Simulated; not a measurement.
The structure below was handed to an optimiser as a first guess. [Al(OSiH3)2]+ (intended: SMILES [SiH3][O][Al+][O][SiH3]), bond Si3-H5 stretched by 0.5 A.

```xyz
11

Al     0.0438    -0.0183     0.0552
O     -1.3117     0.1474     0.9127
Si    -2.7873     0.3625     1.8376
H     -2.6132    -0.6478     2.8759
H     -4.1236    -0.0129     0.4573
H     -2.6571     1.7539     2.2566
O      1.3844    -0.1790    -0.8214
Si     2.8438    -0.3344    -1.7790
H      2.3809    -1.2457    -2.8252
H      3.7837    -0.8854    -0.8039
H      3.0561     1.0595    -2.1653
```
Charge +1, spin multiplicity 1.

Calculation: B3LYP (VWN5)/def2-TZVP, restricted.

After 10 energy evaluations the energy has fallen by 131.8 kJ/mol and the intended bonds are there. Against the start: Newly counted as bonds: Si3–H5 (1.96 → 1.47 Å). The end point (D3): very flat minimum (lowest mode 3 cm⁻¹; its symmetry is not resolved).

Final geometry:
Distances (Å): Al1–O2 1.611, Al1–O7 1.611, O2–Si3 1.704, Si3–H4 1.472, Si3–H5 1.472, Si3–H6 1.472, O7–Si8 1.704, Si8–H9 1.472, Si8–H10 1.472, Si8–H11 1.472; angles (°): O2–Al1–O7 180.0, Al1–O2–Si3 180.0, O2–Si3–H4 105.9, O2–Si3–H5 105.9, O2–Si3–H6 105.9, H4–Si3–H5 112.8, H4–Si3–H6 112.8, H5–Si3–H6 112.8, Al1–O7–Si8 179.9, O7–Si8–H9 105.9, O7–Si8–H10 105.9, O7–Si8–H11 105.9, H9–Si8–H10 112.8, H9–Si8–H11 112.8, H10–Si8–H11 112.8.

Bonds are judged by distance (1.2 times the sum of covalent radii, 1.32 for bridging hydrogen, 1.5 where pieces are held stiffly; atoms across a flat four-ring of two O, N, S or halogen bridges, and doubly bridged s-block atoms, are not joined).
